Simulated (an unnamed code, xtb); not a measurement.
## Ranking isomers of C3H7ClGe

3 gas-phase structures of C3H7ClGe, from a drawn sample of its isomers (lower ones may exist). Each was relaxed with GFN2-xTB:

A. `Cl[C@@H]1C[C@@H]1[GeH3]`, a singlet
B. `Cl[C]1([GeH3])CC1`, a singlet
C. `Cl[C@@H]1C[C@H]1[GeH3]`, a singlet

Question: Which do you expect lowest at r2SCAN-D4/def2-SVP//GFN2-xTB, and how would the others follow?

Answer: Calculated order at r2SCAN-D4/def2-SVP//GFN2-xTB: C (0.000), B (0.006), A (0.053) eV. Less than 1 kcal/mol parts C and B, so the order within that pair means little.

Energies above the lowest of each column, in eV; the last columns are at r2SCAN-D4/def2-SVP geometries:

```csv
structure,GFN2-xTB,HF/STO-3G,r2SCAN-D4/def2-SVP//GFN2-xTB,r2SCAN-D4/def2-SVP,CCSD(T)/def2-SVP + ΔMP2/def2-TZVPP
C,0.138,0.000,0.000,0.033,0.005
B,0.040,0.027,0.006,0.026,0.010
A,0.000,0.129,0.053,0.000,0.000
```

CCSD(T)/def2-SVP + ΔMP2/def2-TZVPP has A and B and C within 1 kcal/mol of each other at the bottom, and every level picks one of them. CCSD(T)/def2-SVP + ΔMP2/def2-TZVPP orders those it was run on as A (0.000), C (0.005), B (0.010) eV. Less than 1 kcal/mol parts A and C; C and B, so the order within those pairs means little. ΔMP2 is the change of the MP2 energy from the smaller to the larger basis.

Programs: unnamed code, xtb 6.7.1.

Wall time of the runs with 12 atoms in the input: unnamed code (14 runs), 0.22 to 20 s each. They ran on 2 threads of Intel Xeon 6975P-C (Granite Rapids). Each time covers all that its run computed. The hosts were shared, so the times are rough. The unnamed code was a development build.
